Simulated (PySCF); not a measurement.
These are B3LYP-D3(BJ)/def2-TZVP in PySCF values and carry that method's errors. All species are isolated molecules in the gas phase. One relaxed conformer stands for a flexible species; it need not be the lowest. B3LYP has the VWN-RPA correlation part, as in Gaussian. Delta-SCF ions had no search for a lower state. Excitations are Tamm–Dancoff values on a coarser integration grid. The basis has no diffuse functions, so Rydberg states are missing or too high.

Reference species (SMILES): `C1CC1C=S` (S–C–C–C torsion 147°) (neutral, multiplicity 1).

```json
{
  "vertical ionisation energy (Delta-SCF)": "8.43 eV",
  "S1 oscillator strength": "0.000",
  "HOMO–LUMO gap": "3.94 eV",
  "S1 excitation (TDA)": "2.55 eV"
}
```

Changed species: `C1C(N)C1` (X = amino; the reference has X = thioformyl).

Q: Predict the effect on the vertical ionisation energy (Delta-SCF), S1 oscillator strength, HOMO–LUMO gap and S1 excitation (TDA).

A: the vertical ionisation energy (Delta-SCF) increases by 0.81 eV, to 9.24 eV; the S1 oscillator strength rises by 0.015, to 0.015; the HOMO–LUMO gap goes up by 3.67 eV, to 7.61 eV; the S1 excitation (TDA) increases by 3.88 eV, to 6.43 eV.
